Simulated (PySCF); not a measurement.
**Quadrupole couplings in In(NH2Me)Cl3 (C[NH2]->[In]([Cl])([Cl])[Cl], CH₅Cl₃InN)**

Cartesian coordinates in Å; atom numbers follow the order of the lines, from 1:
```xyz
11

In   -0.1408   -0.4367   -1.6682
N    -0.2427   -0.4555    0.6155
C     0.3637    0.7387    1.2157
H     0.2100   -1.3096    0.9459
H    -1.2289   -0.5381    0.8698
H     0.3007    0.7331    2.3142
H     1.4173    0.7900    0.9092
H    -0.1489    1.6273    0.8228
Cl    2.1967   -0.3476   -1.9035
Cl   -1.3339    1.5527   -2.0286
Cl   -1.2952   -2.4397   -2.0619
```

Method: field gradients with picture change at PBE0/pcSseg-1 (x2c-TZVPall-2c with s functions decontracted on In), two-component X2C with spin–orbit coupling (screened-nuclear two-electron part), isolated molecule, Gaussian nuclear model, structure from PBE0-D3(BJ)/def2-SVP; PySCF 2.14 with density-fitted X2C routines.

Quadrupole moments (barn): 115In 0.77, 35Cl -0.08165, 14N 0.02044.

(1) Give Vzz, the asymmetry η and eQq/h.

(2) Where would the pure NQR of 35Cl at Cl9/Cl10/Cl11 lie?

(3) What do the heavy atoms' gradients become without picture change?

Answers

(1) 
| nucleus | atoms | Vzz (au) | η | eQq/h (MHz) |
| --- | --- | --- | --- | --- |
| 115In | In1 | 1.554 | 0.09 | 281.1 |
| 35Cl | Cl9/Cl10/Cl11 | 2.089 | 0.08 | -40.1 |
| 14N | N2 | -0.670 | 0.18 | -3.22 |

(2) I = 3/2: ν = ½|eQq/h|(1 + η²/3)^½ = 20 MHz, an estimate for the free molecule; solids mostly lie some per cent lower.

(3) 
```tsv
atoms	with picture change	without
In1	1.554	1.729
```

Vzz in au. Without picture change the untransformed operator acts on decoupled orbitals, whose amplitude near the nucleus is too large.

Timing: the PySCF run behind this (11 atoms in its input) took 2.7 min (wall time) on one thread of Intel Xeon 6975P-C, with a peak memory of 1.6 GiB. The host was shared with other jobs.
